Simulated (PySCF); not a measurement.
## Ionisation energy of Pu⁴⁸⁺ by level of theory

Pu⁴⁸⁺ [Kr] 4d10 (1S) → Pu⁴⁹⁺ [Kr] 4d9 (2D), as a difference of total energies. All numbers are calculated (PySCF 2.14, the non-relativistic Hamiltonian (point nucleus), in an even-tempered Gaussian basis (17 s from 6.1 bohr⁻², ratio 2.5; 12 p from 8 bohr⁻², ratio 2.5; 9 d from 8 bohr⁻², ratio 2.5; 4 f from 40 bohr⁻², ratio 2.7; 3 g from 59 bohr⁻², ratio 2.7)). Correlated levels: outer shells: [Ar] 3d10 frozen; virtual orbitals above 40 to 60 times the deepest correlated orbital energy dropped. The calculations carry no spin-orbit coupling.

| method | ionisation energy (eV) |
| --- | --- |
| UHF | 2787.5 |
| LDA | 2787.5 |
| PBE | 2787.4 |
| PBE0 | 2788.0 |
| r2SCAN | 2788.5 |
| r2SCAN0 | 2788.8 |
| B3LYP | 2787.7 |
| MP2 (outer shells) | 2787.9 |
| SCS-MP2 (outer shells) | 2787.8 |

A first-order spin-orbit estimate (lowest level to lowest level, LS coupling) adds -20.990 eV.

The gap to the reference is mostly relativistic.

For comparison: 2774 ± 4 eV (theoretical estimate listed by NIST; NIST Atomic Spectra Database, ionization energies).
